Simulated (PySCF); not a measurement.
**Telling isomers of C5H7FO apart by NMR**

Theoretical values (PySCF): σ from GIAO-PBE0/pcSseg-1, GFN2-xTB structure, J couplings at B3LYP/pcJ-1 (spin–dipole term left out of most H,H and C,H couplings). Rapidly exchanging positions averaged, a single conformation, no relativistic terms, in vacuum.

Shifts are taken against calculated references (same method and geometry level): 1H (σ = 31.72 ppm) and 13C (σ = 186.93 ppm) against TMS. Multiplet labels drop J under 1 Hz and among equivalent protons, and merge close values. Unscaled 3J(H,H) run several per cent high. Splittings of carbon signals by F and P are missing where no couplings were computed. Where no couplings were computed, multiplicities follow the n + 1 count of equivalent neighbours, and m marks all less simple cases (inequivalent or close neighbours, rings, F or P nearby). One-bond C–F couplings are unscaled and too large by tens of Hz. Shifts are as computed. Against solution values, carbons near 30 ppm lie about +3 ppm off and those near 130 ppm about +5 ppm. Of 1211 compounds with measured shifts, 218 miss one by over three times the rms of a fit or turn the order of signals round; such compounds aren't used in these exercises.

(1) Tabulate the signals of `C[C@@H]1C[C@@H]1C(=O)F`, `C/C=C(/C)C(=O)F`, `CC1=C[C@H](F)CO1` and their relative energies.

(2) What is the quickest way to tell C/C=C(/C)C(=O)F from CC1=C[C@H](F)CO1?

(3) What is the quickest way to tell C[C@@H]1C[C@@H]1C(=O)F from C/C=C(/C)C(=O)F?

(4) What is the quickest way to tell C[C@@H]1C[C@@H]1C(=O)F from CC1=C[C@H](F)CO1?

## Answers

(1) 
| SMILES | carbon types | δC | δH | E rel. (kcal/mol) |
| --- | --- | --- | --- | --- |
| C[C@@H]1C[C@@H]1C(=O)F | 1×C 2×CH 1×CH2 1×CH3 | 173.7, 23.9, 20.9, 18.2, 13.4 | 1.76 (m, 1H), 1.62 (m, 1H), 1.42 (d, 3H), 1.25 (m, 1H), 0.93 (m, 1H) | 3.2 |
| C/C=C(/C)C(=O)F | 2×C 1×CH 2×CH3 | 165.3, 163.2, 130.7, 23.0, 20.9 | 7.19 (dqq, 1H), 2.37 (dq, 3H), 2.07 (d of quint, 3H) | 0.0 |
| CC1=C[C@H](F)CO1 | 1×C 2×CH 1×CH2 1×CH3 | 172.0, 101.8, 100.5, 79.5, 16.6 | 6.12 (m, 1H), 5.19 (m, 1H), 4.63 (m, 1H), 4.55 (m, 1H), 1.97 (s, 3H) | 14.6 |

Energies are electronic energies at PBE0/pcSseg-1 on these geometries, without zero-point or thermal terms, each for the one conformer computed, which needn't be the lowest.

(2) Both give the same number of carbon signals, but DEPT or the intensities differ. The first has a β carbon of a C=C–C=O unit (CH) at 163.2 ppm, the second a β carbon of an enol-ether or enamine type C=C (CH) at 101.8 ppm. Their most deshielded carbons lie at 165.3 and 172.0 ppm. In the proton spectra the most deshielded non-exchanging signals are 7.19 (dqq, J = 12.8, 8.0, 2.1 Hz, 1H) and 6.12 (m, 1H).

(3) Both give the same number of carbon signals, but DEPT or the intensities differ. The first has a three-membered-ring carbon (CH) at 23.9 ppm, the second a β carbon of a C=C–C=O unit (CH) at 163.2 ppm. Their most deshielded carbons lie at 173.7 and 165.3 ppm. In the proton spectra the most deshielded non-exchanging signals are 1.76 (m, 1H) and 7.19 (dqq, J = 12.8, 8.0, 2.1 Hz, 1H).

(4) Both give the same number of carbon signals, with the same numbers of each carbon type, so the positions decide. The first has a three-membered-ring carbon (CH) at 23.9 ppm, the second a β carbon of an enol-ether or enamine type C=C (CH) at 101.8 ppm. Their most deshielded carbons lie at 173.7 and 172.0 ppm. In the proton spectra the most deshielded non-exchanging signals are 1.76 (m, 1H) and 6.12 (m, 1H).

Wall time of the runs with 14 atoms in the input: PBE0/pcSseg-1 NMR shielding (3 runs), 14 to 49 s each; B3LYP/pcJ-1 indirect spin-spin coupling, 2.4 min. They ran on one thread of Arm Neoverse V1 (where recorded). Each time covers all that its run computed. Some hosts were shared with other jobs.
